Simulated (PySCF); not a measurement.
# Excitation energy of Ra⁺ by level of theory

Ra⁺ [Rn] 7s1 (2S) → Ra⁺ [Rn] 7p1 (2P), as a difference of total energies. Calculation: PySCF 2.14, in aug-cc-pVTZ-X2C; the spin-free X2C one-electron Hamiltonian (Gaussian nucleus). The calculations carry no spin-orbit coupling.

| method | excitation energy (eV) | error (eV) |
| --- | --- | --- |
| UHF | 2.724 | -0.325 |
| LDA | 3.022 | -0.027 |
| PBE | 2.820 | -0.229 |
| PBE0 | 2.818 | -0.231 |
| r2SCAN | 2.710 | -0.339 |

Reference: 3.049 eV (measured; NIST levels, between the centres of gravity of the two terms).
